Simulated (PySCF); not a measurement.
## CmN: energy against distance

Set-up: Cm ANO-RCC-VDZP, N ANO-RCC-VDZP; spin-free X2C with a Gaussian nucleus (PySCF 2.14). Energies in eV from Cm (5f7 6d1 7s2) + N in their ground configurations at the same level. State: octet, about 7.2 electrons in the 5f shell (Mulliken).

All columns are r²SCAN. A positive dipole means Cm(−)N(+).

| R (Å) | E (eV) | μ (D) | Mulliken charge on Cm (basis-dependent) | HOMO (eV) | LUMO (eV) | Mayer bond order | ⟨S²⟩ |
| --- | --- | --- | --- | --- | --- | --- | --- |
| 1.559 | -3.286 | -1.81 | 0.36 | -3.77 | -3.05 | 3.19 | 15.83 |
| 1.632 | -4.069 | -2.51 | 0.41 | -3.82 | -3.07 | 3.16 | 15.86 |
| 1.704 | -4.480 | -3.17 | 0.46 | -3.92 | -3.12 | 3.12 | 15.91 |
| 1.759 | -4.612 | -3.55 | 0.48 | -4.01 | -3.17 | 3.07 | 15.97 |
| 1.813 | -4.636 | -3.83 | 0.50 | -4.11 | -3.22 | 3.00 | 16.06 |
| 1.867 | -4.580 | -4.04 | 0.51 | -4.21 | -3.26 | 2.90 | 16.17 |
| 1.940 | -4.417 | -4.30 | 0.52 | -4.34 | -3.24 | 2.73 | 16.32 |
| 2.031 | -4.109 | -4.67 | 0.52 | -4.37 | -3.14 | 2.54 | 16.49 |
| 2.139 | -3.636 | -5.07 | 0.52 | -4.11 | -2.99 | 2.36 | 16.65 |

A fit through these points gives, at Re = 1.800 Å, μ = -3.77 D and dμ/dR = -4.67 D/Å; the reduced mass is 13.25 u.

How strong is the fundamental in the double-harmonic approximation, I = 42.26·(dμ/dR)²/μred km/mol?

I = 42.26·(-4.67)²/13.25 = 69.6 km/mol at r²SCAN.

⟨S²⟩ of the unrestricted solution departs from its pure value on part of the curve, where spin states mix. These are scalar-relativistic numbers at best; spin–orbit coupling would shift them, the dissociation energy most. With d or f electrons several states lie close, and the lowest PBE0 determinant need not be the measured ground state.
